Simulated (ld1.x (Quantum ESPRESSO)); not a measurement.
How hard is this Cu (Z = 29) TM potential?

```json
{
 "Element": "Cu",
 "Generator": "ld1.x (Quantum ESPRESSO) 7.5",
 "Type": "norm-conserving Troullier–Martins (Kleinman–Bylander form)",
 "Functional": "BP86",
 "Relativity": "scalar-relativistic",
 "Frozen core": "[Ne]",
 "Valence charge": "19",
 "Reference configuration": "3s2 3p6 3d10 4s1 4p0",
 "Partial waves": "3p (bound): rc 0.85 bohr; 3d (bound): rc 0.80 bohr; 3s (bound): rc 0.70 bohr",
 "Local potential": "the s channel",
 "Core correction": "a·sin(br)/r model core inside 0.55 bohr"
}
```

Occupied shells without a wave of their own: 4s. They enter only through the test configuration that unscreens the potential, and ld1.x also counts them in the model core charge.

The pseudo-atom Hamiltonian at the reference potential is diagonalised in spherical Bessel functions j_l(qr) that vanish at 20 bohr, with q² up to the cutoff. All-electron valence levels (Ry): 3p -5.3123, 4p -0.0559, 3d -0.3825, 3s -8.4398, 4s -0.3526.

**Question.** How do the lowest levels (Ry) of each channel move with the cutoff, and are there ghosts?

**Answer.**

```tsv
cutoff (Ry)	p #1	p #2	d #1	s #1	s #2	s #3	f #1	Σ f·Δε (mRy)
8	-1.1748	0.0039	0.0579	-6.2946	-0.2236	0.0151	0.1065	33647.8
25	-3.9681	-0.0331	0.0578	-7.1454	-0.2897	0.0090	0.1065	15118.7
50	-5.1722	-0.0528	0.0576	-7.7691	-0.3160	0.0070	0.1065	6618.6
100	-5.3059	-0.0559	0.0563	-8.3753	-0.3515	0.0044	0.1065	4556.3
180	-5.3121	-0.0560	-0.2607	-8.4080	-0.3539	0.0042	0.1065	1280.3
400	-5.3124	-0.0561	-0.3822	-8.4391	-0.3555	0.0041	0.1065	0.0
```

Result: no extra level below or beside the all-electron valence levels (p, d, s, f tested); 10 mRy is reached at 300 Ry and 1 mRy at over 300 Ry.

ld1.x takes every shell without a wave as core, so the model core holds the 4s electrons as well and exchange and correlation see them twice. This cancels in the reference configuration, but the file is broken for other ones, and its errors say nothing about a proper core correction. 1 of 7 tests not solved or not reliable.

Time and hardware: the calculation behind this took 1.4 s of wall time on one thread (processor not recorded).
